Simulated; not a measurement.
All-electron atom: the polonium ion Po61+ in [Ar] 3d5.

All-electron calculation, scalar-relativistic Kohn-Sham, BLYP, spin-polarised, spherical densities, finite nucleus; open shells are filled with parallel spins first (spin-orbit coupling, left out, can overturn this in heavy ions); Fermi nuclear charge, rms radius 5.5628 fm. Program: a radial shooting solver on a logarithmic mesh with Libxc functionals.

Energy parts (eV):
part                       energy
total                  -503927.67
kinetic                 585001.34
electron-nucleus      -1148115.81
Hartree                  65873.68
exchange-correlation     -6686.88

Orbitals (lengths in bohr, moments of r in powers of bohr; r(max) is where P^2 peaks):
orbital  occ.  eigenvalue (eV)  <1/r>    r(max)
1s up       1        -97515.75  105.2  0.009480
1s down     1        -97515.36  105.2  0.009480
2s up       1        -21035.47  24.84   0.05515
2s down     1        -21007.49  24.87   0.05511
2p up       3        -18581.18  21.63   0.04610
2p down     3        -18558.09  21.66   0.04605
3s up       1        -7890.121  9.640    0.1520
3s down     1        -7856.864  9.611    0.1521
3p up       3        -7180.421  8.725    0.1515
3p down     3        -7147.385  8.697    0.1516
3d up       5        -6564.654  8.175    0.1217
3d down     0        -6523.118  8.157    0.1220

The highest occupied level is 3d up at -6564.7 eV. The electron density at the nucleus is 3.472e+06 e/bohr^3 (large components only). For comparison, the ionisation energy in NIST's Atomic Spectra Database is 6557 eV (theoretical). In exact Kohn-Sham theory the highest level is minus the ionisation energy; the functional's error, spin-orbit coupling or QED terms that a run lacks, the filling of open shells and the uncertainty of a tabulated value can all part the two.

The calculation behind this took 0.13 s (wall time) on one thread (processor not recorded).
